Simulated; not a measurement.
Results of a calculation; reference values are marked as such.
The uranium ion U71+, configuration [Ar] 3d3 (the NIST ground configuration).

Code: a radial shooting solver on a logarithmic mesh with Libxc functionals. Model: scalar-relativistic Kohn-Sham, PBE, spin-unpolarised, spherical densities, point nucleus.

Energy parts (Ry):
| part | energy |
|---|---|
| total | -44554.9524 |
| kinetic | 54222.3783 |
| electron-nucleus | -103060.0074 |
| Hartree | 4800.8410 |
| exchange-correlation | -518.1643 |

Orbitals (lengths in bohr, moments of r in powers of bohr):
orbital  occ.  eigenvalue (Ry)      <r>
1s          2        -8952.842  0.01363
2s          2        -2004.260  0.05694
2p          6        -1734.375  0.05299
3s          2        -768.2746   0.1412
3p          6        -691.2944   0.1432
3d          3        -634.4958   0.1282
4s          0        -397.8678   0.2696
4p          0        -367.5172   0.2780

The highest occupied level is 3d at -8632.8 eV. The density falls to 0.001 e/bohr^3 at r = 0.48 bohr.

Time and hardware: the run behind this took 0.09 s of wall time on one thread (processor not recorded).
